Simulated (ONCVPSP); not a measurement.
Before and after: ONCV potential for Md (Z = 101)

mendelevium (Md), optimised norm-conserving Vanderbilt (ONCV), made with ONCVPSP 4.0.1 (PBE, scalar-relativistic). Core [Xe] 4f14 5d10 5f12, reference 6s2 6p6 6d1 7s1 (charge +1). Waves: 6s+7s: rc 2.25 bohr, ncon 4, nbas 7, qcut 6.4 1/bohr, 3 projectors, debl 3.6 Ha; 6p: rc 1.55 bohr, ncon 4, nbas 8, qcut 6.3 1/bohr, 2 projectors, debl 2.5 Ha; 6d: rc 3.05 bohr, ncon 3, nbas 8, qcut 6.2 1/bohr, 1 projector. Local part: polynomial inside 1.20 bohr (lpopt 5, dvloc0 0 Ha). Core correction: none.

All-electron outer shells of the reference configuration (PBE, scalar-relativistic, ld1.x):

| shell | level (eV) | outermost node (bohr) | outermost maximum (bohr) |
| --- | --- | --- | --- |
| 6s | -73.25 | 0.65 | 1.12 |
| 6p | -35.48 | 0.75 | 1.36 |
| 5f | -17.15 | 0.36 | 0.80 |
| 7s | -10.64 | 1.45 | 2.89 |
| 6d | -7.51 | 0.89 | 2.06 |

Change: local potential polynomial inside 1.20 bohr (lpopt 5, dvloc0 9 Ha).

Cutoffs: the cutoffs (Ha) at which the residual kinetic energy of the hardest occupied pseudo-wave falls to 1 and 0.1 mHa per electron; they do not see the model core or the augmentation charge, which bear on the density cutoff. Errors are all-electron minus pseudo energies relative to the spin-unpolarised reference configuration.

**Question.** Predict the effect on cutoff, ghosts and configuration errors.

**Answer.** The potential gets neither clearly harder nor softer (19 Ha and 67 Ha → 19 Ha and 67 Ha); the lowest positive-energy flag moves from s at 7.3 eV to s at 191.3 eV; the errors of the 4 common tests hardly move; the range in which the p phases agree widens (upper end 3.5 → at the end of the scan); neither file shows a bound ghost.

| quantity | base | changed |
| --- | --- | --- |
| cutoff, loose | 19 Ha | 19 Ha |
| cutoff, tight | 67 Ha | 67 Ha |
| bound ghosts | none | none |
| GHOST(+) flags under 300 eV | s at 7.3 eV, p at 102.1 eV | s at 191.3 eV, p at 219.3 eV |
| error for 6s2 6p6 6d1 7s2, meV [ΔE -7.73 eV] | +19 | +18 |
| error for 6s2 6p6 6d1 7s0, meV [ΔE 13.79 eV] | +20 | +20 |
| error for 6s2 6p6 6d0 7s0, meV [ΔE 32.77 eV] | -1.3 | -1.3 |
| error for 6s1 6p6 6d1 7s2, meV [ΔE 64.41 eV] | -876 | -887 |
| s: phases at 2.28 bohr within 0.05 rad from the reference energy up to (Ha; the scan ends near 5) | to the end of the scan | to the end of the scan |
| p: phases at 1.57 bohr within 0.05 rad from the reference energy up to (Ha; the scan ends near 5) | 3.5 | to the end of the scan |
| d: phases at 3.10 bohr within 0.05 rad from the reference energy up to (Ha; the scan ends near 5) | 0.5 | 0.7 |

Timing: of two timed runs behind this, the shorter took 6.4 s of wall time and the longer 6.8 s, on one thread (processor not recorded).
